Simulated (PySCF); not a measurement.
C3H6Si.
Atom-mapped SMILES: `[CH:1]#[C:2][CH2:3][SiH3:4]` (hydrogens: H5 on C1; H6, H7 on C3; H8, H9, H10 on Si4)

Jobs on this species (10 atoms, 38 electrons) with PySCF (density fitting). Hardware of each: one thread, Intel Xeon 6975P-C (x86_64), on a shared host. Times come from a shared host and carry two figures at best. Peak memory is the resident size of the whole Python process, interpreter and libraries included.

```tsv
level and settings	work	basis functions	SCF cycles	wall time	peak memory
delta-SCF UKS SCAN, def2-TZVP on the ionised atom, pcseg-1 elsewhere, spin-free X2C	ΔSCF core ionisation, 5 holes	109	?	?	?
delta-SCF UKS PBE, pcX-2 on the ionised atom, pcseg-1 elsewhere, spin-free X2C	ΔSCF core ionisation, 5 holes	132	?	?	?
delta-SCF UKS B3LYP, pcX-2 on the ionised atom, pcseg-1 elsewhere, spin-free X2C	ΔSCF core ionisation, 5 holes	132	?	?	?
delta-SCF UKS SCAN, pcX-2 on the ionised atom, pcseg-1 elsewhere, spin-free X2C	ΔSCF core ionisation, 5 holes	132	81	15 s	0.45 GiB
delta-SCF UKS SCAN, pcX-2 on the ionised atom, pcseg-1 elsewhere, non-relativistic	ΔSCF core ionisation, 5 holes	132	80	16 s	0.47 GiB
PBE0-D3(BJ)/def2-SVP, grid level 1	geometry optimisation from a GFN2-xTB start shaken at random	90	41	12 s	0.38 GiB
delta-SCF UKS PBE0, pcX-2 on the ionised atom, pcseg-1 elsewhere, spin-free X2C	ΔSCF core ionisation, 5 holes	132	68	15 s	0.47 GiB
delta-SCF UKS SCAN, pcX-1 on the ionised atom, pcseg-1 elsewhere, spin-free X2C	ΔSCF core ionisation, 5 holes	112	79	13 s	0.47 GiB
delta-SCF UKS HF, pcX-2 on the ionised atom, pcseg-1 elsewhere, spin-free X2C	ΔSCF core ionisation, 5 holes	132	77	9.9 s	0.47 GiB
```

Problem. Fill in the missing figures.

Solution. 
- delta-SCF UKS SCAN, def2-TZVP on the ionised atom, pcseg-1 elsewhere, spin-free X2C; ΔSCF core ionisation, 5 holes: 15 s, 0.47 GiB, 80 SCF cycles
- delta-SCF UKS PBE, pcX-2 on the ionised atom, pcseg-1 elsewhere, spin-free X2C; ΔSCF core ionisation, 5 holes: 11 s, 0.47 GiB, 77 SCF cycles
- delta-SCF UKS B3LYP, pcX-2 on the ionised atom, pcseg-1 elsewhere, spin-free X2C; ΔSCF core ionisation, 5 holes: 18 s, 0.47 GiB, 70 SCF cycles

Problem. What do all jobs in the table cost together?

Solution. About 2.1 min; the longest takes about 14 % of that, and about 1.8 times as long as the shortest.
